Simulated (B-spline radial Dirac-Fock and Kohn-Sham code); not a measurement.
**Core-level shifts of einsteinium with charge state**

The computed values come from an atomic code on a B-spline grid: multi-electron Dirac-Fock with separately optimised hole states, Breit and Lamb-shift corrections added in first order. Each ion is free and in its tabulated ground configuration. No correlation.

Reference: Es¹⁵⁺, [Xe] 4f14 5d10 5f4 6s2, with L1 (2s) 27099.0 eV, N1 (4s) 2192.2 eV, N3 (4p3/2) 1642.4 eV, N7 (4f7/2) 849.9 eV, P1 (6s) 305.9 eV, Kα1 (K-L3) 118010.0 eV, Kβ1 (K-M3) 133123.4 eV, Lα1 (L3-M5) 16011.7 eV. Shifts from it, in eV (a dash: the subshell is empty, belongs to an open shell averaged over j, or its hole state is left out as unreliable):

| ion | configuration | L1 (2s) | N1 (4s) | N3 (4p3/2) | N7 (4f7/2) | P1 (6s) | Kα1 | Kβ1 | Lα1 |
| --- | --- | --- | --- | --- | --- | --- | --- | --- | --- |
| Es¹⁶⁺ | [Xe] 4f14 5d10 5f3 6s2 | +31.2 | +30.8 | +30.6 | +30.6 | +22.5 | -0.54 | -0.86 | -0.33 |
| Es¹⁷⁺ | [Xe] 4f14 5d10 5f2 6s2 | +63.5 | +62.6 | +62.1 | +62.0 | +45.4 | -1.11 | -1.76 | -0.66 |
| Es¹⁸⁺ | [Xe] 4f14 5d10 5f1 6s2 | ? | ? | ? | ? | ? | ? | ? | ? |
| Es¹⁹⁺ | [Xe] 4f14 5d10 6s2 | +130.9 | +128.8 | +127.7 | +127.5 | +92.7 | -2.35 | -3.64 | -1.32 |
| Es²⁰⁺ | [Xe] 4f14 5d10 6s1 | +159.4 | +155.8 | +155.0 | +154.9 | +115.3 | -1.66 | -2.34 | -0.79 |
| Es²¹⁺ | [Xe] 4f14 5d10 | +188.6 | +183.7 | +182.8 | +182.8 | – | -0.50 | -0.52 | -0.23 |

**Question.** Give the missing shifts for Es¹⁸⁺.

**Answer.** L1 (2s) +96.7, N1 (4s) +95.3, N3 (4p3/2) +94.5, N7 (4f7/2) +94.3, P1 (6s) +68.8, Kα1 -1.71, Kβ1 -2.69, Lα1 -0.99 (eV).

Over this range L1 (2s) moves by +188.6 eV and Kα1 by -0.5 eV: a line is a difference of two levels that shift in the same direction.
